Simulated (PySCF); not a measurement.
Al(H)3(AsH3) (AlAsH₆), SMILES [AlH3].[AsH3] (of its parts, which are bonded in the computed structure), neutral, multiplicity 1.

The structure is a stationary point at PBE0-D3(BJ)/def2-TZVP.

The numbers are results of IEF-PCM-ωB97X/def2-SVP (PySCF), not measurements.

The values are the electrostatic part of the solvation free energy, E(continuum) − E(gas) at the gas-phase geometry, in a cavity of scaled van der Waals radii (PySCF's table); cavitation and dispersion terms are not included. A continuum can't describe solvent molecules that bind to the metal. In vacuum the orbital gap is 12.16 eV. The dipole moment in vacuum is 4.12 D.

Computed values in water (ε = 78.36), chloroform (ε = 4.71), chlorobenzene (ε = 5.70):
```json
[
 {"solvent": "water", "ε": "78.36", "ΔG(elec) (kcal/mol)": "-7.5", "dipole (D)": "5.29", "gap (eV)": "12.74"},
 {"solvent": "chloroform", "ε": "4.71", "ΔG(elec) (kcal/mol)": "-5.5", "dipole (D)": "4.97", "gap (eV)": "12.60"},
 {"solvent": "chlorobenzene", "ε": "5.70", "ΔG(elec) (kcal/mol)": "-5.8", "dipole (D)": "5.03", "gap (eV)": "12.62"}
]
```
